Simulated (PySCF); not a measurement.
Species: o-ethylstyrene, C10H12.
Geometry (PBE0-D3(BJ)/def2-SVP, Å), atoms numbered from 1 in this order:
```
atom  x, y, z in Å
C1    -1.4249   -2.6448   -0.0258
C2    -0.5064   -1.7727   -0.4594
C3    -0.6484   -0.3086   -0.4865
C4    -1.9213    0.2756   -0.5841
C5    -2.0884    1.6550   -0.5980
C6    -0.9702    2.4841   -0.5253
C7     0.2990    1.9184   -0.4432
C8     0.4870    0.5324   -0.4252
C9     1.8815   -0.0202   -0.2787
C10    2.1865   -0.5113    1.1346
H11   -1.2439   -3.7216   -0.0604
H12   -2.3824   -2.3184    0.3902
H13    0.4450   -2.1724   -0.8255
H14   -2.7946   -0.3743   -0.6753
H15   -3.0902    2.0832   -0.6799
H16   -1.0850    3.5704   -0.5428
H17    1.1774    2.5680   -0.3911
H18    2.6006    0.7661   -0.5569
H19    2.0434   -0.8411   -0.9971
H20    2.0760    0.3053    1.8643
H21    3.2146   -0.8977    1.2082
H22    1.4982   -1.3161    1.4345
```

Theory: PySCF 2.14.0, PBE0-D3(BJ)/def2-SVP geometry optimisation, gas phase.

Masses are those of the commonest isotopes; rigid-rotor values at the optimised geometry. The values belong to one conformer with, in the numbering `[CH2:1]=[CH:2][c:3]1[cH:4][cH:5][cH:6][cH:7][c:8]1[CH2:9][CH3:10]`, C1–C2–C3–C4 -27°, C7–C8–C9–C10 102°.

Give the principal moments of inertia and the rotational constants in MHz.

Ia = 313.21, Ib = 374.22, Ic = 642.54 u·Å²; 505379 MHz·u·Å²/I gives A = 1614, B = 1350, C = 786.5 MHz.

Classify the top.

An asymmetric top: κ = (2 × 1350 − 1614 − 786.5)/(1614 − 786.5) = 0.36.

Is it planar, by Δ = Ic − Ia − Ib?

Not planar: Δ = Ic − Ia − Ib = -44.89 u·Å². For a rigid frame Δ = −2 Σ m c², so Σ m c² = 22.44 u·Å² lies off the ab plane: 8.38 from hydrogen and 14.06 from heavier atoms. The atom farthest from that plane is 1.56 Å away.

Give the other two planar moments, Paa and Pbb, and the rms extents of the mass along the axes.

Paa = Σ m a² = (Ib + Ic − Ia)/2 = 351.77 and Pbb = Σ m b² = (Ia + Ic − Ib)/2 = 290.77 u·Å². With the mass M = 132.09 u, the rms extents √(P/M) along a, b and c are 1.63, 1.48, 0.41 Å.

Where do the levels up to J = 3 lie, in MHz?

Above 0(0,0):
J = 1: 1(0,1) 2137, 1(1,1) 2400, 1(1,0) 2964
J = 2: 2(0,2) 6037, 2(1,2) 6110, 2(1,1) 7802, 2(2,1) 8591, 2(2,0) 8965
J = 3: 3(0,3) 11471, 3(1,3) 11484, 3(1,2) 14669, 3(2,2) 15002, 3(2,1) 16353, 3(3,1) 17918, 3(3,0) 18117
The levels of one J sum to (2J + 1)J(J + 1)(A + B + C)/3.

Which types of transition are allowed, and where do some lines up to J = 4 fall?

The dipole components are |μa| = 0.23 D, |μb| = 0.30 D, |μc| = 0.01 D. The squared components, which scale the intensities, stand as 0.60 : 1.00 : 0.00 (a : b : c). Some lines, for components of 0.1 D or more:

| type | branch | J(Ka,Kc) | MHz | lower level (cm⁻¹) |
| --- | --- | --- | --- | --- |
| a | Q | 4(3,1) ← 4(3,2) | 956 | 0.898 |
| a | R | 1(0,1) ← 0(0,0) | 2137 | 0.000 |
| b | Q | 4(4,0) ← 4(3,1) | 2632 | 0.930 |
| a | Q | 4(2,2) ← 4(2,3) | 2828 | 0.775 |
| b | Q | 3(3,1) ← 3(2,2) | 2916 | 0.500 |
| b | Q | 4(3,2) ← 4(2,3) | 3690 | 0.775 |
| a | R | 2(0,2) ← 1(0,1) | 3900 | 0.071 |
| b | R | 2(2,1) ← 1(1,0) | 5627 | 0.099 |
| a | R | 4(1,4) ← 3(1,3) | 6971 | 0.383 |
| b | R | 3(3,0) ← 2(2,1) | 9526 | 0.287 |
| b | R | 4(3,2) ← 3(2,1) | 10563 | 0.545 |
| b | R | 4(4,1) ← 3(3,0) | 12298 | 0.604 |

Estimate the classical rotational partition function at 10 K, 298.15 K and 500 K.

Point group C1, symmetry number σ = 1; q = (√π/σ)·√((kT/h)³/(ABC)), k/h = 20836.6 MHz/K: 4070 at 10 K, 663000 at 298.15 K, 1440000 at 500 K.

No frequency check. No vibrational averaging or centrifugal distortion is included, and the geometry carries the error of its method. A rigid rotor knows nothing of internal rotation, which can split or shift real lines.

Run time: the PBE0-D3(BJ)/def2-SVP geometry optimisation behind this (22 atoms in its input) took 7.5 min of wall time on one thread (processor not recorded).
